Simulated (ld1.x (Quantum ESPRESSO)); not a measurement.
## Scattering properties, ultrasoft potential for carbon

carbon, ultrasoft, made with ld1.x (Quantum ESPRESSO) 7.5 (PBE, scalar-relativistic). Core [He], reference 2s1 2p0 (charge +3). Waves: 2s (bound): rcut 0.70, rcutus 0.95 bohr; 2s channel at -3.75 Ry: rcut 0.70, rcutus 0.95 bohr; 2p (bound, empty): rcut 1.75, rcutus 2.40 bohr; 2p channel at -1.75 Ry: rcut 1.75, rcutus 2.40 bohr. Local part: all-electron potential smoothed inside 1.40 bohr (lloc = -1). Core correction: Bessel-smoothed model core inside 0.85 bohr. Augmentation charge: built from norm-conserving waves at rcut, not smoothed further.

The phase is arctan(r·u′/u) with u = r·R(r), unwrapped; energies in Ry, scanned from -6 to 5 Ry. A pole is an energy at which the radial function vanishes at the test radius. The pseudo phase is shifted by a multiple of π to meet the all-electron one at the reference energy, and phase errors are pseudo minus all-electron; the curves can meet again beyond the range given. Levels narrower than the energy grid can be missing from the lists of poles.

Problem. For each channel, where are the poles, and over which energies does the pseudopotential scatter like the atom?

Solution.

```
channel  radius (bohr)  reference energy (Ry)  poles, all-electron        poles, pseudo  unbroken range about the reference energy with phases within 0.05 rad  phase error 1 Ry above the reference energy (rad)
      s           2.59                  -4.12          -3.96, 1.93          -3.96, 1.91                                                        the whole range                                             -0.000
      p           2.59                  -3.54          -3.39, 1.59  -3.81, -3.40, -1.59                                                           -3.6 to -2.8                                             +0.079
```

The ghost test of this file was not conclusive. Its overlap operator is not positive definite in a basis up to 400 Ry (lowest eigenvalue p -3.04), so the file is unfit for use: the generalised eigenproblem breaks down once the basis is large enough, and its test numbers describe a broken file.

Phases in the p channel:

```tsv
E (Ry)	all-electron	pseudo
-6.00	1.363	4.546
-5.74	1.354	4.543
-5.48	1.343	4.541
-5.22	1.330	4.539
-4.96	1.314	4.539
-4.70	1.293	4.544
-4.44	1.262	4.561
-4.18	1.208	4.638
-3.92	1.075	2.300
-3.66	-0.071	-0.382
-3.40	-1.564	-1.573
-3.14	-1.725	-1.716
-2.88	-1.797	-1.759
-2.62	-1.852	-1.784
-2.36	-1.907	-1.802
-2.10	-1.973	-1.823
-1.84	-2.062	-1.859
-1.58	-2.196	-4.774
-1.32	-2.424	-4.952
-1.06	-2.835	-4.980
-0.80	-3.441	-5.000
-0.54	-3.943	-5.019
-0.28	-4.228	-5.039
-0.02	-4.388	-5.061
0.24	-4.488	-5.085
0.50	-4.557	-5.113
0.76	-4.607	-5.145
1.02	-4.647	-5.182
1.28	-4.679	-5.227
1.54	-4.707	-5.280
1.80	-4.732	-5.346
2.06	-4.756	-5.428
2.32	-4.779	-5.530
2.58	-4.803	-5.661
2.84	-4.828	-5.824
3.10	-4.856	-6.024
3.36	-4.889	-6.253
3.62	-4.929	-6.490
3.88	-4.981	-6.712
4.14	-5.056	-6.902
4.40	-5.172	-7.055
4.66	-5.377	-7.176
4.92	-5.785	-7.272
```

Timing: the calculation behind this took 1.3 s of wall time on one thread (processor not recorded).
